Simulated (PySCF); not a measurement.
# Quadrupole couplings in `[PH3]->[Pd]1(<-[PH3])<-[CH2]=[CH2]->1`, C₂H₁₀P₂Pd

Geometry:
```tsv
atom	x (Å)	y (Å)	z (Å)
Pd1	-0.031	-0.023	-0.004
P2	2.169	0.092	0.670
H3	3.081	1.121	0.289
H4	3.080	-0.976	0.422
H5	2.452	0.185	2.063
P6	-0.687	2.079	-0.680
H7	0.033	2.764	-1.702
H8	-0.679	3.172	0.235
H9	-1.975	2.377	-1.216
C10	-1.714	-1.335	-0.252
C11	-0.633	-2.074	0.242
H12	-2.522	-1.021	0.417
H13	-1.980	-1.381	-1.313
H14	-0.042	-2.707	-0.428
H15	-0.586	-2.349	1.300
```

Method: field gradients with picture change at PBE0/pcSseg-1 (x2c-TZVPall-2c with s functions decontracted on Pd, pcSseg-1 with s functions decontracted on P), two-component X2C with spin–orbit coupling (screened-nuclear two-electron part), isolated molecule, Gaussian nuclear model, PBE0-D3(BJ)/def2-SVP geometry; PySCF 2.14.0.

Quadrupole moments (barn): 105Pd 0.66. Density functionals give field gradients at transition metals only roughly, most of all for d10 centres.

Question: Give Vzz, the asymmetry η and eQq/h.

Answer: 
```
nucleus  atoms  Vzz (au)     η  eQq/h (MHz)
  105Pd    Pd1     1.541  0.53        239.0
```

Question: What do the heavy atoms' gradients become without picture change?

Answer: 
| atoms | with picture change | without |
| --- | --- | --- |
| Pd1 | 1.541 | 1.908 |

Vzz in au. Without picture change the untransformed operator acts on decoupled orbitals, whose amplitude near the nucleus is too large.

Cost: the PySCF run behind this (15 atoms in its input) took 5 min on one thread of Arm Neoverse V2, with a peak memory of 1.6 GiB. The host was shared, so the time is rough.
